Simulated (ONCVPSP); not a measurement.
How hard is this chromium ONCV potential?

* Element: Cr (Z = 24)
* Generator: ONCVPSP 4.0.1
* Type: optimised norm-conserving Vanderbilt (ONCV)
* Functional: PBE
* Relativity: scalar-relativistic
* Frozen core: [Ne] 3s2
* Valence charge: 12
* Reference configuration: 3p6 3d4 (charge +2)
* Partial waves: s scattering state at 0.33 Ha: rc 1.90 bohr, ncon 4, nbas 8, qcut 2.9 1/bohr, 2 projectors, debl 0.5 Ha; 3p: rc 1.00 bohr, ncon 4, nbas 8, qcut 8.5 1/bohr, 2 projectors, debl 3.5 Ha; 3d: rc 1.90 bohr, ncon 4, nbas 9, qcut 7.2 1/bohr, 2 projectors, debl 3.7 Ha
* Local potential: polynomial inside 0.65 bohr (lpopt 5, dvloc0 0 Ha)
* Core correction: polynomial model core, fcfact 0.6

In the s channel the program set the typed energies aside and used 0.050, 0.550 Ha.

**Question.** For each optimised wave give the share of its norm inside rc, the residual kinetic energy above qcut (Ha) and the cutoffs (Ha) for errors of 10, 1, 0.1 and 0.01 mHa per electron.

**Answer.**

```
         wave  norm inside rc  residual KE  10 mHa  1 mHa  0.1 mHa  0.01 mHa
s projector 1           0.115      2.0e-03     3.3    5.0     17.9      46.8
s projector 2           0.136      1.1e-02     4.3   18.0     56.8      66.6
           3p           0.601      4.0e-04    19.2   24.8    125.4     205.6
p projector 2           0.034      6.9e-05    15.9   21.8     27.9      79.6
           3d           0.860      1.1e-04    19.3   22.8     27.5      81.9
d projector 2           0.126      2.0e-03    22.6   33.2    100.7     116.8
```

The occupied waves need 25 Ha and 125 Ha for 1 and 0.1 mHa. Note: ghosts flagged at negative energy: s at -180.4 eV (a further GHOST(-) flag falls on a real empty level of the atom); GHOST(+) flagged for s at 60.8 eV. A true bound ghost makes a file unfit for plane-wave use. 2 of 4 tests not solved or not reliable.

Timing: the ONCVPSP run behind this took 4.7 s of wall time on one thread (processor not recorded).
